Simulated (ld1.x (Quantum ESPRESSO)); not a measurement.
# LDA (PZ) TM dataset for Mn, scalar-relativistic all-electron reference.

Input for ld1.x (Quantum ESPRESSO) 7.5:

```
&input
   title='Mn', zed=25., rel=1, dft='PZ', iswitch=3,
   config='[Ar] 3d5 4s2 4p0',
   nld=3, rlderiv=2.50, eminld=-6.0, emaxld=5.0, deld=0.02
 /
 &inputp
   pseudotype=2, tm=.true., lloc=0,
   nlcc=.false.,
   file_pseudopw='Mn.UPF', file_wfcaegen='ae.wfc', file_wfcncgen='nc.wfc', file_beta='beta', file_chi='chi'
 /
3
3P  2  1   6.00   0.00  1.50  1.50  0.0
3D  3  2   5.00   0.00  1.90  1.90  0.0
4S  1  0   2.00   0.00  2.30  2.30  0.0
 &test
   configts(1)='3p6 3d5 4s2 4p0'
 /
```

Command:

```bash
ld1.x < Mn.in > Mn.out
```

Output (shortened: banner, matrices, multipoles, cross overlaps and the repeated all-electron block are left out):

```
Program LD1 v.7.5
     --------------------------- All-electron run ----------------------------

     Mn
     scalar relativistic calculation

     atomic number is 25.00
     dft =PZ   lsd =0 sic =0 latt =0  beta=0.20 tr2=1.0E-14
     Exchange-correlation= PZ
                           (   1   1   0   0   0   0   0)
     mesh =1187 r(mesh) = 100.09544 a.u. xmin = -7.00 dx = 0.01250
     1 Ry =  13.60569312 eV, c = 137.03599908

     n l     nl                  e(Ry)          e(Ha)          e(eV)
     1 0     1S 1( 2.00)      -471.4664      -235.7332     -6414.6273
     2 0     2S 1( 2.00)       -54.5516       -27.2758      -742.2125
     2 1     2P 1( 6.00)       -46.2877       -23.1439      -629.7768
     3 0     3S 1( 2.00)        -6.2771        -3.1385       -85.4037
     3 1     3P 1( 6.00)        -4.0047        -2.0023       -54.4860
     3 2     3D 1( 5.00)        -0.5150        -0.2575        -7.0071
     4 0     4S 1( 2.00)        -0.3888        -0.1944        -5.2896
     4 1     4P 1( 0.00)        -0.1084        -0.0542        -1.4746

     final scf error:  1.1E-15 reached in  31 iterations

     Etot =   -2312.275944 Ry,   -1156.137972 Ha,  -31460.116915 eV

     Ekin =    2336.663767 Ry,    1168.331883 Ha,   31791.930143 eV
     Encl =   -5524.260032 Ry,   -2762.130016 Ha,  -75161.386723 eV
     Eh   =     974.761691 Ry,     487.380845 Ha,   13262.308435 eV
     Exc  =     -99.441370 Ry,     -49.720685 Ha,   -1352.968769 eV

     normalization and overlap integrals

     s(1S/1S) =  1.000000  <r> =   0.0610  <r2> =    0.0050  r(max) =   0.0400
     s(2S/2S) =  1.000000  <r> =   0.2801  <r2> =    0.0927  r(max) =   0.2331
     s(2P/2P) =  1.000000  <r> =   0.2474  <r2> =    0.0753  r(max) =   0.1885
     s(3S/3S) =  1.000000  <r> =   0.8532  <r2> =    0.8413  r(max) =   0.7361
     s(3P/3P) =  1.000000  <r> =   0.9054  <r2> =    0.9685  r(max) =   0.7547
     s(3D/3D) =  1.000000  <r> =   1.2227  <r2> =    2.0248  r(max) =   0.7547
     s(4S/4S) =  1.000000  <r> =   3.0681  <r2> =   10.9382  r(max) =   2.4747
     s(4P/4P) =  1.000000  <r> =   4.4023  <r2> =   23.1554  r(max) =   3.3825

     ------------------------ End of All-electron run ------------------------

     --------------------- Generating NC pseudopotential ---------------------

      Generating local pot.: lloc=0, matching radius rcloc =   2.3000

      Wfc   3P  rcut= 1.501  Using Troullier-Martins method

      Wfc   3D  rcut= 1.880  Using Troullier-Martins method

     ------------------- End of pseudopotential generation -------------------

     Computing logarithmic derivative in   2.49028
     Computing logarithmic derivative in   2.49028
     Computing the partial wave expansion
       no projector for channel:   0
     R is outside the sphere for l=    1 j= 0.00
     R is outside the sphere for l=    2 j= 0.00

     ---------------------- Testing the pseudopotential ----------------------

     Mn
     scalar relativistic calculation

     atomic number is 25.00   valence charge is 13.00
     dft =PZ   lsd =0 sic =0 latt =0  beta=0.20 tr2=1.0E-14
     mesh =1187 r(mesh) = 100.09544 xmin = -7.00 dx = 0.01250

     n l     nl             e AE (Ry)        e PS (Ry)    De AE-PS (Ry)
     2 1     3P   1( 6.00)       -4.00465       -4.00465        0.00000
     3 2     3D   1( 5.00)       -0.51502       -0.51502        0.00000
     1 0     4S   1( 2.00)       -0.38878       -0.38878        0.00000
     3 1     4P   1( 0.00)       -0.10838       -0.07027       -0.03811  !

     eps = 8.8E-15  iter = 15

     Etot =   -2312.275944 Ry,   -1156.137972 Ha,  -31460.116915 eV
     Etotps =  -143.476302 Ry,     -71.738151 Ha,   -1952.094538 eV

     Ekin =      85.894784 Ry,      42.947392 Ha,    1168.658078 eV
     Encl =    -205.401521 Ry,    -102.700760 Ha,   -2794.630059 eV
     Ehrt =     121.406603 Ry,      60.703302 Ha,    1651.820989 eV
     Ecxc =     -16.952099 Ry,      -8.476050 Ha,    -230.645061 eV
     Epseu=    -128.424070 Ry,     -64.212035 Ha,   -1747.298485 eV

     ---------------------- End of pseudopotential test ----------------------
```

Generation and configuration tests took about 1.7 s on one core of a shared server CPU.
